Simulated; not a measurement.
Task: Cf, 98 electrons, occupied as [Rn] 5f10 7s2. Method: scalar-relativistic Kohn-Sham, PBEsol, spin-polarised, spherical densities, point nucleus; open shells are filled with parallel spins first (spin-orbit coupling, left out, can overturn this in heavy ions); hard spherical wall at 3.5 bohr; computed with a radial shooting solver on a logarithmic mesh with Libxc functionals. Some entries of the table are withheld. Estimate them.

orbital  occ.  eigenvalue (hartree)  <r> (bohr)
1s down     1             -4989.808     0.01237
1s up       1             -4989.808     0.01237
2s up       1             -955.8403     0.05190
2s down     1             -955.8396     0.05190
2p up       3             -773.5563     0.04936
2p down     3             -773.5556     0.04936
3s up       1             -245.7412      0.1342
3s down     1             -245.7232      0.1342
3p up       3             -195.9462      0.1401
3p down     3             -195.9272      0.1401
3d up       5             -157.2355      0.1279
3d down     5             -157.2203      0.1278
4s up       1             -64.47795      0.2887
4s down     1             -64.46580      0.2887
4p up       3             -48.27602      0.3141
4p down     3             -48.26553      0.3141
4d up       5             -33.54428      0.3248
4d down     5             -33.53260      0.3248
4f up       7             -18.45413      0.3157
4f down     7             -18.43635      0.3157
5s up       1             -14.34082      0.5891
5s down     1             -14.28532      0.5884
5p up       3              -9.19233      0.6679
5p down     3              -9.12172      0.6669
5d up       5              -4.21630      0.7752
5d down     5              -4.13381      0.7742
6s up       1              -1.68839       1.310
6s down     1              -1.61375       1.318
6p up       3              -0.51963       1.622
6p down     3              -0.46605       1.637
5f up       7               0.25219       1.166
5f down     3               0.33125       1.182
6d up       0               0.53015       2.005
6d down     0               0.56153       2.018
7s up       1               0.70930         (1)
7s down     1               0.73517         (2)
7p up       0               1.37733       2.179
7p down     0               1.40779       2.173
6f up       0               1.62514         (3)
6f down     0               1.65186         (4)

Result: 
(1) 7s up <r> (bohr): 2.203
(2) 7s down <r> (bohr): 2.205
(3) 6f up <r> (bohr): 2.153
(4) 6f down <r> (bohr): 2.145

The run behind this took 0.35 s of wall time on one thread (processor not recorded).
